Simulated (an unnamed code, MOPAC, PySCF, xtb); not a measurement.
Complex: hydrogen isocyanide (SMILES [C-]#[NH+]) (first 3 atoms) with hydrogen isocyanide (SMILES [C-]#[NH+]); geometry from B3LYP-D3(BJ)/def2-TZVP.
(charge 0, multiplicity 1):
```xyz
6

C     -0.2166     0.3936    -1.1305
N     -0.1158     0.3302     0.0263
H     -0.0279     0.2747     1.0361
C      0.1490     0.1636     3.0787
N      0.2492     0.1013     4.2313
H      0.3356     0.0476     5.2247
```

Counterpoise-corrected where a basis set is named; no monomer relaxation.

Correlated levels freeze the cores. CBS: X⁻³ extrapolation of the correlation energy, Hartree–Fock from the larger set. The state reached by PM6 isn't checked.

Codes used: the unnamed code with Gaussian orbitals; MOPAC for PM6 (differences of heats of formation); PySCF for the dispersion terms; xtb for the GFN methods.

```
level                                                     interaction energy (kcal/mol)
--------------------------------------------------------  -----------------------------
PM6                                                                               -3.47
GFN1-xTB                                                                          -4.28
HF/aug-cc-pVQZ                                                                    -4.88
PBE-D3(BJ)/def2-TZVPPD                                                            -8.28
BHLYP-D3(BJ)/def2-TZVPPD                                                          -7.63
wB97X-V/def2-TZVPPD                                                               -7.21
MP2/aug-cc-pVTZ                                                                       ?
SCS-MP2/aug-cc-pVDZ                                                                   ?
MP2/CBS(aug-cc-pVTZ, aug-cc-pVQZ) + ΔCCSD(T)/aug-cc-pVTZ                          -7.52
```

### Question
Fill in the missing entries.

### Answer

- MP2/aug-cc-pVTZ, interaction energy (kcal/mol): -8.03
- SCS-MP2/aug-cc-pVDZ, interaction energy (kcal/mol): -6.94
